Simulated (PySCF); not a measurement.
An unknown is described by computed data only.

Formula: C2H6GaN.

| Quantity | Value |
| --- | --- |
| NMR, other nuclei | isotropic shieldings of nuclei other than C and H, by class: 77 (1 N), 1632 (1 Ga) ppm [GIAO B3LYP/pcSseg-1 (pcSseg-2 on Ga)] |
| Rotational structure | rotational constants A, B, C: 47.615, 1.356, 1.356 GHz [PBE0-D3(BJ)/def2-SVP] |
| Triplet | lowest triplet excitation (Tamm–Dancoff): 5.03 eV [TDA PBE0/def2-SVPD] |
| 13C NMR | chemical shifts (computed TMS as zero) by class: 160.4 (1 C), 26.1 (1 C) ppm [GIAO B3LYP/pcSseg-1 (pcSseg-2 on Ga)] |
| 1H NMR | chemical shifts (computed TMS as zero) by class: 3.65 (3 H), 3.35 (3 H) ppm [GIAO B3LYP/pcSseg-1 (pcSseg-2 on Ga)] |
| XPS | C1s 293.0, C1s 294.0, N1s 407.2 eV [ΔSCF SCAN, pcX-2 on the ionised atom, pcseg-1 elsewhere, spin-free X2C] |

Gas-phase values; electronic properties from PySCF, density fitting. Levels stand in brackets. Geometry: PBE0-D3(BJ)/def2-SVP; no solvent, vibrations or thermal averaging. Relativistic effects, spin–orbit coupling among them, are left out (core-ionisation runs apart) although an element past zinc is present. Each NMR value is the plain mean over a class of atoms that symmetry, rotation or inversion makes alike.

Question: Give a SMILES that accounts for the data.

Answer: 2 carbons fall into 2 classes; from least to most shielded: carbon bonded to Ga and N (160.4 ppm), carbon bonded to N and 3 H (26.1 ppm). Hydrogen classes from least to most shielded: 3 H on a gallium bonded to C and 3 H (3.65 ppm), 3 H on a carbon bonded to N and 3 H (3.35 ppm). The other shieldings belong to: 77 ppm, nitrogen bonded to 2 C; 1632 ppm, gallium bonded to C and 3 H. The core levels belong to: C1s 293.0 eV, carbon bonded to Ga and N; C1s 294.0 eV, carbon bonded to N and 3 H; N1s 407.2 eV, nitrogen bonded to 2 C. No core level of Ga was computed. The hole state at 293.0 eV has ⟨S²⟩ = 0.84 against 0.75, so that value is less sure. The optimised geometry has point group C3v and is a prolate symmetric top. Structure: Ga(CNMe)H3, `[H][Ga]([H])([H])<-[C-]#[N+]C`. Computed isomers that give other values at the same levels: `[H][Ga]([H])([H])<-[N]#CC` (13C chemical shifts (computed TMS as zero) by class: 122.8 (1 C), 0.8 (1 C) ppm). The assignments are read from this structure; whether some other isomer fits the data as well wasn't checked. NMR values of atoms bound to Ga lack the spin–orbit term that these neighbours bring.

Cost: 5 timed runs behind this (inputs of 10 atoms) took 26 to 77 s of wall time each (median 40 s), on one thread of Intel Xeon at 2.5 GHz. Of these: B3LYP/pcSseg-1 Ga:pcSseg-2 NMR shielding (2 runs), 26 to 31 s each; TDDFT PBE0/def2-SVPD, 49 s; PBE0-D3(BJ)/def2-SVP geometry optimisation, 77 s. This isn't a like-for-like benchmark. The hosts were shared, so the times are rough.
